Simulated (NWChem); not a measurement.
System: C$_{2}$H$_{9}$BO; SMILES of its parts BC.CO

The following NWChem deck was run.

```
start job
memory heap 200 mb stack 900 mb global 1100 mb
geometry units angstroms noautoz
  B      0.742146    -0.789167    -0.319042
  H      0.883017    -0.534064    -1.507173
  H      1.778612    -1.114214     0.244636
  C     -0.544710    -1.664775     0.065645
  H     -0.722954    -1.751259     1.153736
  H     -0.367319    -2.694531    -0.289806
  H     -1.488850    -1.340608    -0.406195
  C     -0.537178     1.546277    -0.175921
  O      0.531270     0.747442     0.320488
  H     -1.514640     1.093035     0.045411
  H     -0.401136     1.599357    -1.262246
  H     -0.471293     2.554698     0.256427
  H      0.479070     0.661815     1.281443
end
basis spherical
  * library def2-svp
end
dft
  xc xpbe96 cpbe96
  iterations 150
  mulliken
end
task dft energy
```

Output (shortened):

```
             Northwest Computational Chemistry Package (NWChem) 7.3.0
             --------------------------------------------------------

 C1  symmetry detected

                             Geometry "geometry" -> ""
                             -------------------------

 Output coordinates in angstroms (scale by  1.889725989 to convert to a.u.)

  No.       Tag          Charge          X              Y              Z
 ---- ---------------- ---------- -------------- -------------- --------------
    1 B                    5.0000     0.73248813    -0.79361718    -0.33459475
    2 H                    1.0000     0.82247531    -0.55760189    -1.53158120
    3 H                    1.0000     1.79055696    -1.11806572     0.18777840
    4 C                    6.0000    -0.54221283    -1.65338323     0.11995075
    5 H                    1.0000    -0.67277560    -1.72202916     1.21604998
    6 H                    1.0000    -0.38794122    -2.68973079    -0.22702825
    7 H                    1.0000    -1.50399383    -1.32913592    -0.31474289
    8 C                    6.0000    -0.52283817     1.55349558    -0.17128581
    9 O                    8.0000     0.56088192     0.75406395     0.28980013
   10 H                    1.0000    -1.49271436     1.11118454     0.09991381
   11 H                    1.0000    -0.43459138     1.58909364    -1.26324377
   12 H                    1.0000    -0.43082742     2.56780279     0.24210680
   13 H                    1.0000     0.55062154     0.68338276     1.25333022

 Effective nuclear repulsion energy (a.u.)     128.6856510982

  pbe96 is a nonlocal functional; adding pw91lda local functional.

                                 NWChem DFT Module
                                 -----------------

 Summary of "ao basis" -> "ao basis" (spherical)
 ------------------------------------------------------------------------------
       Tag                 Description            Shells   Functions and Types
 ---------------- ------------------------------  ------  ---------------------
 B                          def2-svp                 6       14   3s2p1d
 H                          def2-svp                 3        5   2s1p
 C                          def2-svp                 6       14   3s2p1d
 O                          def2-svp                 6       14   3s2p1d

            General Information
            -------------------
          SCF calculation type: DFT
          Wavefunction type:  closed shell.
          No. of atoms     :    13
          No. of electrons :    34
           Alpha electrons :    17
            Beta electrons :    17
          Charge           :     0
          Spin multiplicity:     1
          Use of symmetry is: off; symmetry adaption is: off
          Maximum number of iterations: 150
          AO basis - number of functions:   101
                     number of shells:    51
          Convergence on energy requested:  1.00D-06
          Convergence on density requested:  1.00D-05
          Convergence on gradient requested:  5.00D-04

              XC Information
              --------------
          PerdewBurkeErnzerhof Exchange Functional  1.000
            Perdew 1991 LDA Correlation Functional  1.000 local
           PerdewBurkeErnz. Correlation Functional  1.000 non-local

             Grid Information
             ----------------
          Grid used for XC integration:  medium
          Radial quadrature: Mura-Knowles
          Angular quadrature: Lebedev.
          Tag              B.-S. Rad. Rad. Pts. Rad. Cut. Ang. Pts.
          ---              ---------- --------- --------- ---------
          B                   0.85       49          10.0       434
          H                   0.35       45          13.0       434
          C                   0.70       49          11.0       434
          O                   0.60       49          10.0       434
          Grid pruning is: on
          Number of quadrature shells:   601
          Spatial weights used:  Erf1

      Superposition of Atomic Density Guess
      -------------------------------------

 Sum of atomic energies:        -178.93828066

      Non-variational initial energy
      ------------------------------

 Total energy =    -181.253301
 1-e energy   =    -495.159709
 2-e energy   =     185.220757
 HOMO         =      -0.363385
 LUMO         =       0.067013

     ---------------------------------------------
      Total Density - Mulliken Population Analysis
     ---------------------------------------------

    Atom       Charge   Shell Charges
 -----------   ------   -------------------------------------------------------
    1 B    5     5.03   1.99  0.89  0.20  1.40  0.48  0.08
    2 H    1     1.09   0.74  0.34  0.01
    3 H    1     1.09   0.74  0.34  0.01
    4 C    6     6.51   1.99  0.97  0.24  2.14  1.15  0.02
    5 H    1     0.88   0.66  0.20  0.03
    6 H    1     0.88   0.66  0.19  0.03
    7 H    1     0.88   0.66  0.19  0.03
    8 C    6     5.86   1.99  0.92  0.21  1.83  0.86  0.04
    9 O    8     8.38   1.99  1.07  0.61  2.91  1.80  0.01
   10 H    1     0.93   0.69  0.21  0.02
   11 H    1     0.92   0.69  0.21  0.02
   12 H    1     0.91   0.68  0.21  0.02
   13 H    1     0.64   0.52  0.06  0.06

   convergence    iter        energy       DeltaE   RMS-Dens  Diis-err
 ---------------- ----- ----------------- --------- --------- ---------
 d= 0,ls=0.0,diis     1   -181.2342474587 -3.10D+02  9.28D-03  4.58D-01
 d= 0,ls=0.0,diis     2   -181.2554571758 -2.12D-02  4.70D-03  2.76D-01
 d= 0,ls=0.0,diis     3   -181.2825286991 -2.71D-02  1.66D-03  6.25D-02
 d= 0,ls=0.0,diis     4   -181.2896727780 -7.14D-03  4.45D-04  3.36D-03
 d= 0,ls=0.0,diis     5   -181.2899743514 -3.02D-04  1.34D-04  4.92D-04
  Resetting Diis
 d= 0,ls=0.0,diis     6   -181.2900237865 -4.94D-05  2.78D-05  8.50D-06
 d= 0,ls=0.0,diis     7   -181.2900247946 -1.01D-06  1.62D-05  1.06D-06
 d= 0,ls=0.0,diis     8   -181.2900246183  1.76D-07  1.01D-05  2.45D-06
 d= 0,ls=0.0,diis     9   -181.2900249290 -3.11D-07  9.68D-07  1.59D-08

         Total DFT energy =     -181.290024928976
      One electron energy =     -499.060420472542
           Coulomb energy =      215.627919102724
    Exchange-Corr. energy =      -26.543174657346
 Nuclear repulsion energy =      128.685651098188

 Numeric. integr. density =       34.000055129700

                       DFT Final Molecular Orbital Analysis
                       ------------------------------------

 Vector   15  Occ=2.000000D+00  E=-2.911693D-01
              MO Center=  9.5D-02, -7.5D-01,  6.3D-04, r^2= 3.7D+00
   Bfn.  Coefficient  Atom+Function         Bfn.  Coefficient  Atom+Function
  ----- ------------  ---------------      ----- ------------  ---------------
    72      0.325110   9 O  py               44     -0.276167   6 H  s
    29      0.253789   4 C  py               75      0.219642   9 O  py
    71      0.174610   9 O  px               45     -0.141648   6 H  s
     2      0.138926   1 B  s                30      0.137969   4 C  pz
    20      0.135322   3 H  s                74      0.133826   9 O  px

 Vector   16  Occ=2.000000D+00  E=-2.319849D-01
              MO Center=  2.5D-01, -9.6D-01, -2.7D-01, r^2= 2.4D+00
   Bfn.  Coefficient  Atom+Function         Bfn.  Coefficient  Atom+Function
  ----- ------------  ---------------      ----- ------------  ---------------
     4      0.278990   1 B  px               28      0.278288   4 C  px
    15     -0.229820   2 H  s                29      0.221349   4 C  py
     6     -0.206986   1 B  pz               16     -0.178227   2 H  s
    71      0.164779   9 O  px                5      0.149729   1 B  py
    31      0.130172   4 C  px               30     -0.126566   4 C  pz

 Vector   17  Occ=2.000000D+00  E=-2.259730D-01
              MO Center=  8.4D-01, -9.2D-01, -3.1D-01, r^2= 2.4D+00
   Bfn.  Coefficient  Atom+Function         Bfn.  Coefficient  Atom+Function
  ----- ------------  ---------------      ----- ------------  ---------------
    20      0.328951   3 H  s                 6     -0.274092   1 B  pz
    15     -0.255741   2 H  s                 4     -0.240502   1 B  px
    21      0.205094   3 H  s                49      0.164335   7 H  s
    16     -0.149477   2 H  s                28     -0.134320   4 C  px
    50      0.125713   7 H  s                39     -0.118521   5 H  s

 Vector   18  Occ=0.000000D+00  E=-1.018737D-02
              MO Center=  2.6D-01,  7.5D-01,  1.0D+00, r^2= 3.5D+00
   Bfn.  Coefficient  Atom+Function         Bfn.  Coefficient  Atom+Function
  ----- ------------  ---------------      ----- ------------  ---------------
    98      1.041102  13 H  s                70     -0.793364   9 O  s
    56     -0.591216   8 C  s                93      0.436458  12 H  s
     3     -0.418006   1 B  s                83      0.316471  10 H  s
    60      0.301270   8 C  px               61     -0.279036   8 C  py
    76     -0.277866   9 O  pz               27     -0.269976   4 C  s

 Vector   19  Occ=0.000000D+00  E= 4.097444D-02
              MO Center= -9.7D-01,  1.2D+00, -7.5D-02, r^2= 5.5D+00
   Bfn.  Coefficient  Atom+Function         Bfn.  Coefficient  Atom+Function
  ----- ------------  ---------------      ----- ------------  ---------------
    56      2.132217   8 C  s                83     -1.122113  10 H  s
    93     -1.079110  12 H  s                27      0.775401   4 C  s
    88     -0.663776  11 H  s                70     -0.595347   9 O  s
    50     -0.529518   7 H  s                55      0.321596   8 C  s
     8      0.230116   1 B  py               40     -0.223157   5 H  s

[...]
```

Level: PBE/def2-SVP. All runs use the structure optimised with PBE0/def2-SVP.
